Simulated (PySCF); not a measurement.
## Two-dimensional NMR puzzle

Compound of formula C₃H₉N₃Si₂. Correlations simulated from computed shifts and the bond graph:

HSQC (one-bond C–H):
```csv
δH,δC
9.17,173.7
8.64,173.7
0.44,1.0
```

COSY cross peaks (H two or three bonds apart, from the bond graph; peaks can be absent where the dihedral angle is near 90°):
```csv
δH,δH
9.17,8.64
4.06,4.04
```

HMBC (two and three bonds, from the bond graph):
```csv
δH,δC
4.06,"125.1, 1.0"
4.04,"125.1, 1.0"
```

Carbons without hydrogens: δ 125.1.

Theoretical values (PySCF 2.14.0 with density-fitted response routines): geometry: GFN2-xTB, σ from GIAO-PBE0/pcSseg-1. One conformer, fast rotation and ring inversion assumed for equivalent nuclei, non-relativistic Hamiltonian, in vacuum.

Referencing at the same level of theory: TMS for 1H (31.72 ppm), 13C (186.93 ppm).

Exchangeable hydrogens are left out of these lists.

Which molecule is this?

Results:

`C=N[Si@@](C)(N)[SiH2]C#N`.

Atoms are numbered as in `[CH2:1]=[N:2][Si@@:3]([CH3:4])([NH2:5])[SiH2:6][C:7]#[N:8]` (H(Xn): hydrogen on atom n). Ha(C1) is cis to Si3; Ha(Si6) is pro-R; Hb(Si6) is pro-S; Hb(C1) is trans to Si3.

δC 173.7 is C1, a C=N carbon (δH 9.17, 8.64). δC 125.1 is C7, a nitrile carbon. δC 1.0 is C4, a methyl carbon bonded to Si (δH 0.44). HMBC from δH 4.06 reaches the proton-free carbon C7. HMBC from δH 4.04 reaches the proton-free carbon C7. COSY links 9.17–8.64, 4.06–4.04.

The data come from this structure; uniqueness wasn't tested.

OH/NH shifts are gas-phase values; hydrogen bonding in solution moves them, usually downfield. Shifts are as computed. Against solution values, carbons near 30 ppm lie about +3 ppm off and those near 130 ppm about +5 ppm. Of 1211 compounds with measured shifts, 218 miss one by over three times the rms of a fit or turn the order of signals round; such compounds aren't used in these exercises.

The PBE0/pcSseg-1 NMR shielding run behind this (17 atoms in its input) took 57 s (wall time) on one thread of Arm Neoverse N1, with a peak memory of 0.86 GiB. The host was shared, so the time is rough.
